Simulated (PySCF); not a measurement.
Identify the unknown among the candidates.

All candidates are C3H10OSi2.

| technique | computed result |
| --- | --- |
| NMR, other nuclei | isotropic shieldings of nuclei other than C and H, by class: 311 (1 O), 361 (1 Si), 425 (1 Si) ppm [GIAO PBE0/pcSseg-1] |
| Rotational structure | rotational constants A, B, C: 5.129, 1.066, 0.954 GHz [GFN2-xTB] |
| Dipole | 2.02 D [PBE0/pcSseg-1] |
| 13C NMR | chemical shifts (computed TMS as zero) by class: 147.4 (1 C), 139.4 (1 C), -3.7 (1 C) ppm [GIAO PBE0/pcSseg-1] |
| 1H NMR | chemical shifts (computed TMS as zero) by class: 6.41 (1 H), 6.34 (1 H), 6.07 (1 H), 5.04 (1 H), 4.04 (3 H), 1.09 (1 H), -0.10 (1 H), -0.30 (1 H) ppm [GIAO PBE0/pcSseg-1] |

Gas-phase values; electronic properties from PySCF, density fitting. Levels stand in brackets. One conformer (not necessarily the lowest) at the GFN2-xTB geometry, without solvent, vibrations or thermal averaging. NMR values are class means; diastereotopic atoms form classes of their own.

Question: Which candidate is it?
A. `O[Si@H]1CCC[SiH2]1`
B. `C=C[Si@@H](O)C[SiH3]`
C. `C[SiH2]CC(=O)[SiH3]`

Answer: B. It is `C=C[Si@@H](O)C[SiH3]`. Numbering: `[CH2:1]=[CH:2][Si@@H:3]([OH:4])[CH2:5][SiH3:6]`. Its formula, C3H10OSi2, gives 1 degree of unsaturation: 0 rings and 1 π bond in the structure found. 3 carbons fall into 3 classes; from least to most shielded: alkene CH carbon [C2] (147.4 ppm), terminal =CH2 carbon [C1] (139.4 ppm), sp3 carbon bound to silicon [C5] (-3.7 ppm). Hydrogen classes from least to most shielded: 1 H on a terminal =CH2 carbon, C1 (6.41 ppm), 1 H on an alkene CH carbon, C2 (6.34 ppm), 1 H on a terminal =CH2 carbon, C1 (6.07 ppm), 1 H on an oxygen-bound silicon, Si3 (5.04 ppm), 3 H on an SiH3 silicon, Si6 (4.04 ppm), 1 H on a silanol oxygen, O4 (1.09 ppm), 1 H on an sp3 carbon bound to silicon, C5 (-0.10 ppm), 1 H on an sp3 carbon bound to silicon, C5 (-0.30 ppm). The other shieldings belong to: 311 ppm, silanol oxygen [O4]; 361 ppm, oxygen-bound silicon [Si3]; 425 ppm, SiH3 silicon [Si6]. The optimised geometry has point group C1 and is an asymmetric top.

The others, at the same levels:
- `C[SiH2]CC(=O)[SiH3]` fails: its computed 13C shifts are 242.2 (1 C), 46.8 (1 C), -9.4 (1 C) ppm, 1H shifts are 4.30 (2 H), 3.97 (3 H), 2.75 (2 H), 0.16 (3 H) ppm and rotational constant A is 3.647 GHz (against 5.129 GHz).
- `O[Si@H]1CCC[SiH2]1` fails: its computed 13C shifts are 25.2 (1 C), 23.6 (1 C), 13.1 (1 C) ppm, 1H shifts are 5.69 (1 H), 3.85 (1 H), 3.47 (1 H), 2.34 (1 H), 1.51 (1 H), 1.39 (1 H), 0.91 (1 H), 0.85 (1 H), 0.82 (1 H), 0.59 (1 H) ppm and rotational constant A is 3.163 GHz (against 5.129 GHz).

Each candidate is one conformer, not necessarily the lowest. The conformers computed, where there is a choice (atom-mapped SMILES and torsion angles):
- `[CH2:1]=[CH:2][Si@@H:3]([OH:4])[CH2:5][SiH3:6]`: C1–C2–Si3–O4 5°, C2–Si3–C5–Si6 -173°, H–O4–Si3–C2 62°
- `[CH3:1][SiH2:2][CH2:3][C:4](=[O:5])[SiH3:6]`: C1–Si2–C3–C4 65°, Si2–C3–C4–O5 -88°

The conformers of `O[Si@H]1CCC[SiH2]1` aren't listed.

Cost: 5 timed runs behind this (inputs of 16 atoms) took 20 to 74 s of wall time each (median 36 s), on one thread of Arm Neoverse N1 or Arm Neoverse V2 (where recorded). Some hosts were shared with other jobs.
